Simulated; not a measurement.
The nuclear charge of the mendelevium ion Md+ is varied continuously with 100 electrons held in [Rn] 5f13 7s1. Method: Dirac Kohn-Sham, LDA (Slater exchange, Perdew-Wang correlation), spin-unpolarised, spherical densities, point nucleus; open shells fill j = l - 1/2 first; computed with a radial shooting solver on a logarithmic mesh with Libxc functionals. By the Hellmann-Feynman theorem dE/dZ = E(electron-nucleus)/Z, the electronic potential at the nucleus.

| Z | E (hartree) | E(electron-nucleus)/Z (hartree) | HOMO | e(HOMO) (eV) | <r> HOMO (bohr) |
|---|---|---|---|---|---|
| 100.5 | -35370.9167 | -934.186 | 5f7/2 | -5.056 | 1.172 |
| 100.6 | -35464.4277 | -936.034 | 5f7/2 | -6.249 | 1.158 |
| 100.7 | -35558.1237 | -937.887 | 5f7/2 | -7.482 | 1.146 |
| 100.8 | -35652.0052 | -939.742 | 7s1/2 | -8.515 | 3.517 |
| 100.9 | -35746.0723 | -941.601 | 7s1/2 | -9.256 | 3.462 |
| 101 | -35840.3256 | -943.464 | 7s1/2 | -10.013 | 3.409 |
| 101.1 | -35934.7653 | -945.330 | 7s1/2 | -10.786 | 3.359 |
| 101.2 | -36029.3918 | -947.200 | 7s1/2 | -11.575 | 3.312 |
| 101.3 | -36124.2055 | -949.074 | 7s1/2 | -12.379 | 3.267 |
| 101.4 | -36219.2067 | -950.952 | 7s1/2 | -13.198 | 3.224 |
| 101.5 | -36314.3960 | -952.834 | 7s1/2 | -14.031 | 3.183 |
| 101.6 | -36409.7736 | -954.719 | 7s1/2 | -14.877 | 3.144 |
| 101.7 | -36505.3400 | -956.609 | 7s1/2 | -15.737 | 3.106 |
| 101.8 | -36601.0956 | -958.503 | 7s1/2 | -16.611 | 3.070 |
| 101.9 | -36697.0408 | -960.401 | 7s1/2 | -17.497 | 3.035 |
| 102 | -36793.1761 | -962.304 | 7s1/2 | -18.396 | 3.001 |

The central difference of E at Z = 101 is -943.465 hartree, to compare with the third column; the second derivative is -18.6 hartree.

Cost: 16 timed runs behind this took 0.19 to 0.22 s of wall time each (median 0.2 s), on one thread (processor not recorded).
